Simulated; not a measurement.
Isoelectronic series with 43 electrons, all held in the configuration [Kr] 4d7, which need not be the ground one along the series. Method: Dirac Kohn-Sham, PBE, spin-unpolarised, spherical densities, point nucleus; open shells are shared between the two j in proportion to 2j + 1; computed with a radial shooting solver on a logarithmic mesh with Libxc functionals. Total energies (hartree) and mean radii <r> (bohr):

| ion | E (hartree) | 4d5/2 | 4d3/2 | 4p3/2 |
|---|---|---|---|---|
| Tm26+ | -13272.4995 | 0.4952 | 0.4886 | 0.4901 |
| Ir34+ | -17222.2906 | 0.4132 | 0.4064 | 0.4146 |
| At42+ | -21812.6511 | 0.3548 | 0.3477 | 0.3589 |
| Np50+ | -27121.2880 | 0.3109 | 0.3035 | 0.3159 |
| Md58+ | -33262.2475 | 0.2767 | 0.2688 | 0.2817 |
| Mt66+ | -40414.9464 | 0.2491 | 0.2409 | 0.2537 |
| Ts74+ | -48894.4923 | 0.2265 | 0.2178 | 0.2304 |

Timing: 7 timed runs behind this took 0.09 to 0.1 s of wall time each (median 0.1 s), on one thread (processor not recorded).
